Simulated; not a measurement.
Coupled-cluster diagnostics for ZrCp2(CN)2 (C₁₂H₁₀N₂Zr).

Geometry of the singlet (PBE-D4/def2-SVP):

Cartesian coordinates in Å:
```
Zr 0.378 0.083 -0.126
C -1.884 -0.514 -1.015
C -0.952 -1.327 -1.723
C -0.145 -0.469 -2.533
C -0.577 0.872 -2.325
C -1.643 0.848 -1.373
H -2.657 -0.873 -0.325
H -0.857 -2.418 -1.656
H 0.675 -0.790 -3.186
H -0.158 1.767 -2.797
H -2.189 1.724 -1.000
C -0.925 0.354 1.975
C 0.242 1.149 2.159
C 1.370 0.275 2.193
C 0.899 -1.065 2.063
C -0.518 -1.019 1.911
H -1.955 0.727 1.922
H 0.277 2.242 2.236
H 2.419 0.583 2.284
H 1.522 -1.966 2.058
H -1.180 -1.887 1.801
C 1.973 -1.411 -0.630
N 2.829 -2.174 -0.913
C 1.276 2.117 -0.423
N 1.779 3.173 -0.575
```

In the def2 sets Zr takes a core potential; there is no spin–orbit coupling. Correlated methods freeze 14 core orbitals; core or outer-core shells of Zr are correlated, in sets that lack core-valence functions.

(1) Estimate the CCSD(T) correlation energy, the shares of MP2 and (T), T1 and the reference's ⟨S²⟩ for: charge 0, singlet, own geometry in def2-SVP; and the rough time on 2 threads of AMD EPYC 7R13 on a shared host and a share (18 GiB) of an NVIDIA H100 80GB HBM3.

Results:

(1) 
```csv
state,basis,correlation (eV),MP2 share (%),(T) share (%),T1,⟨S²⟩ (pure),wall time
"charge 0, singlet, own geometry",def2-SVP,-63.439,94.0,4.7,0.013,0.00 (0.00),25 s
```
Customary marks for T1 are 0.02 (closed shells), 0.045 (open shells) and about 0.05 (3d metals). T1 stays under 0.02 throughout.
